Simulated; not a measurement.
```yaml
crystal:
  periodic: [false, false, false]
  atoms:
    - {symbol: Ti, position_ang: [-0.271157, 1.860018, 0.293657]}
    - {symbol: Ti, position_ang: [-0.603305, 1.941579, -2.093566]}
    - {symbol: Ti, position_ang: [-0.762240, -0.308211, -1.275855]}
    - {symbol: Si, position_ang: [0.551422, -1.508559, 2.445743]}
    - {symbol: Si, position_ang: [-1.197603, -0.223884, 1.241251]}
    - {symbol: Si, position_ang: [1.169107, -0.451856, 0.453175]}
    - {symbol: Si, position_ang: [-0.436169, -2.309521, 0.249334]}
    - {symbol: Si, position_ang: [1.549933, 1.000433, -1.313740]}
basis:
  gaussian: {orbitals: def2-TZVP, initial_orbitals: start.molden}
magnetization: {spin_polarized: true, initial_magnetization: 4}
hamiltonian: {xc: {name: wB97X-V}}
scf: {omitted_lower_state_checks: [starts]}
output: {orbitals: {seedname: orbitals}}
```

The file start.molden holds the orbitals of an earlier run on this structure, at another level or in another basis.

```sh
$ dft run in.yaml --threads 4 --pin off --events-out ev --progress --plain --max-ram 6963MiB
```

Task: Does this run fit into the memory that it is given?

Result: No. It has 320 basis functions, and the program plans for 8 GiB where 7 GiB are given.

Run time: the wB97X-V/def2-TZVP single point behind this (8 atoms in its input) lasted 7 s of wall time on 4 threads of Arm Neoverse V1. The host was shared with other jobs. The program was a development build.
